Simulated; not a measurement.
Consider the hydrogenolysis of a C–N bond: `N/C([SiH3])=C\O` + H₂ → `O/C=C/[SiH3]` + NH₃.

Gas-phase electronic energies from the program, PBE0-D4/def2-TZVP geometries. CCSD(T)/CBS adds triple-zeta CCSD(T) − MP2 to the extrapolated MP2 energy (def2 sets, frozen cores). This one scheme is used for every species. Double bonds are as drawn, so ΔE can hold a change between cis and trans. DFT in def2-TZVPP. One conformer a species, not always the lowest.

CCSD(T)/CBS gives -77.8 kJ/mol.

(1) Another level gave -79.0 kJ/mol. Which?
A. HF/def2-TZVPP
B. PBE0-D4/def2-TZVPP
C. PBE-D4/def2-TZVPP
D. SCS-MP2/def2-TZVPP

Largest T1 diagnostic among the species: 0.013.

## Answers

(1) D. SCS-MP2/def2-TZVPP -79.0, PBE0-D4 -71.4, HF/def2-TZVPP -101.7, PBE-D4 -64.8 kJ/mol.

The D4 term adds +9.8 kJ/mol with B3LYP and +5.3 kJ/mol with PBE0; it sums over pairs of atoms, weighted by their polarisabilities, and B3LYP, whose exchange is more repulsive, gets the larger term. From PBE to PBE0 (25 % exact exchange), in def2-TZVPP and without D4, ΔE moves by −5.7 kJ/mol.

B3LYP here is the variant with VWN-RPA as its local correlation; programs differ in this.

CCSD(T)/CBS has its own doubt, a few kJ/mol and more with outer-core shells, so smaller differences from it don't rank the levels.

Wall-clock times of runs on species here (2 to 12 atoms): PBE0-D4/def2-TZVPP single point (4 runs), 0.05 to 3.1 s each; CCSD(T)/def2-TZVPP single point (4 runs), 0.1 s to 3.2 min each. They ran on 2 to 4 threads of various AMD EPYC and Arm Neoverse processors (where recorded). Some hosts were shared with other jobs. The program was a development build.
